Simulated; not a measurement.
Reactions of H3IOSi (`O[SiH2]I`).

Computed with an electronic-structure code on PBE0-D4/def2-TZVP structures; ΔE is electronic, products minus reactants. CCSD(T)/CBS adds triple-zeta CCSD(T) − MP2 to the extrapolated MP2 energy (def2 sets, frozen cores). This one scheme is used for every species, atoms too. No spin–orbit coupling; open shells (•) take unrestricted orbitals. Spin–orbit coupling would lower the free atoms: strongly for I. def2 core potentials past Kr. Bonds to I are less sure, by a few kJ/mol each and by 10 to 20 or more in all where they break to atoms, as the def2 sets lack core-valence functions. Each species was taken in one conformer, which may not be the lowest.

Task: Order these by ΔE at CCSD(T)/CBS, lowest first. (Estimate.)
A. `O[SiH2]I` → I• + `O[SiH2]`•
B. `O[SiH2]I` + `F[SiH2]C(F)S` → `O[SiH](I)[SiH2]F` + `FCS`
C. `O[SiH2]I` + `F[Si](F)(Cl)O[SiH2]Cl` → `O[SiH2]O[SiH2]Cl` + `F[Si](F)(Cl)I`
D. `O[SiH2]I` + `C=C(O)SC` → `CS[SiH2]I` + `C=C(O)O`
E. `O[SiH2]I` → HI + `O[SiH]`
F. `O[SiH2]I` + `OB[SiH](O)F` → `O[SiH](F)[SiH2]I` + `OBO`
G. `O[SiH2]I` + H–F → `F[SiH2]I` + H₂O

Result: F (-69.4 kJ/mol), G (-35.6 kJ/mol), B (-2.2 kJ/mol), C (+20.2 kJ/mol), D (+42.9 kJ/mol), E (+279.2 kJ/mol), A (+371.7 kJ/mol).

Largest T1 diagnostic: 0.016, for `O[SiH]`.

Wall times of runs on species here: PBE0-D4/def2-TZVP vibrational analysis (15 runs), 0.8 s to 6.1 min each. They ran on 2 to 4 threads of various AMD EPYC and Arm Neoverse processors (where recorded), plus one NVIDIA H100 GPU for one of the runs. Some shared hosts and GPUs; development build.
